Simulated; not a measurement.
Results of a calculation; reference values are marked as such.
Rf+, configuration [Rn] 5f14 6d1 7s2.

Level of theory: Dirac Kohn-Sham, PBE, spin-unpolarised, spherical densities, finite nucleus; open shells are shared between the two j in proportion to 2j + 1; Fermi nuclear charge, rms radius 5.95 fm (estimated from 0.836 A^(1/3) + 0.57 fm) (a radial shooting solver on a logarithmic mesh with Libxc functionals).

Energy parts (eV):
| part | energy |
|---|---|
| total | -1053428.26 |
| kinetic | 1397434.74 |
| electron-nucleus | -2818616.26 |
| Hartree | 384228.77 |
| exchange-correlation | -16475.51 |

Orbitals (lengths in bohr, moments of r in powers of bohr; <r^-3> diverges for s and p1/2; r(max) is where P^2 peaks; r(90%) holds 90 % of the orbital's charge):
orbital  occ.  eigenvalue (eV)  r(90%)      <r^2>    r(max)  <r^-3>
1s1/2       2        -157129.3  0.0212  0.0001814  0.006357       -
2s1/2       2        -30833.14  0.0741   0.002613   0.03978       -
2p1/2       2        -29923.80  0.0632   0.001736   0.02712       -
2p3/2       4        -22732.21  0.0792   0.002888   0.03777   55710
3s1/2       2        -8082.242   0.180    0.01705    0.1133       -
3p1/2       2        -7650.692   0.172    0.01506    0.1039       -
3p3/2       4        -5941.656   0.202    0.02105    0.1247   14610
3d3/2       4        -5264.668   0.179    0.01555   0.09487    2631
3d5/2       6        -4947.193   0.187    0.01710    0.1002    1864
4s1/2       2        -2207.734   0.374    0.07726    0.2510       -
4p1/2       2        -2002.896   0.374    0.07571    0.2457       -
4p3/2       4        -1530.879   0.429     0.1007    0.2845    4122
4d3/2       4        -1209.311   0.429    0.09710    0.2708   715.5
4d5/2       6        -1127.635   0.444     0.1045    0.2813   490.6
4f5/2       6        -704.0307   0.433    0.09257    0.2329   129.6
4f7/2       8        -680.8239   0.440    0.09593    0.2374   119.1
5s1/2       2        -528.6116   0.741     0.3097    0.5066       -
5p1/2       2        -441.5256   0.766     0.3268    0.5146       -
5p3/2       4        -315.1000   0.884     0.4350    0.5905    1095
5d3/2       4        -187.9382   0.975     0.5146    0.6197   165.7
5d5/2       6        -169.4752    1.02     0.5577    0.6428   111.0
5f5/2       6         -27.1956    1.46      1.035    0.7353   17.53
5f7/2       8         -24.2093    1.51      1.107    0.7510   15.58
6s1/2       2         -84.9531    1.62      1.462     1.049       -
6p1/2       2         -57.8057    1.81      1.782     1.126       -
6p3/2       4         -37.2784    2.22      2.643     1.342   162.7
6d3/2     0.4         -10.0813    3.65      6.512     1.813   10.56
6d5/2     0.6          -8.9717    3.94      7.536     1.941   6.409
7s1/2       2         -12.4637    4.39      10.34     2.657       -

The highest occupied level is 6d5/2 at -8.972 eV. The density falls to 0.001 e/bohr^3 at r = 4.57 bohr. The electron density at the nucleus is 1.719e+07 e/bohr^3.

The calculation behind this took 0.24 s of wall time on one thread (processor not recorded).
